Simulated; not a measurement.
The numbers below are computed, except where a source is named.
Task: Species: Pa LXXV. Configuration: [Ne] 3s2 3p5. Code: a radial shooting solver on a logarithmic mesh with Libxc functionals. Model: scalar-relativistic Kohn-Sham, PBE, spin-unpolarised, spherical densities, point nucleus. Some entries of the table are withheld. Estimate them.

orbital,occ.,eigenvalue (eV),<1/r> (bohr^-1),r(max) (bohr)
1s,2,-119580.4,120.7,0.008272
2s,2,-27377.44,(1),0.04888
2p,6,-23891.42,24.02,(2)
3s,2,-10823.41,11.29,0.1337
3p,5,(3),9.978,0.1345

Result: 
(1) 2s <1/r> (bohr^-1): 28.66
(2) 2p r(max) (bohr): 0.04161
(3) 3p eigenvalue (eV): -9821.250

Cost: the calculation behind this took 0.07 s of wall time on one thread (processor not recorded).
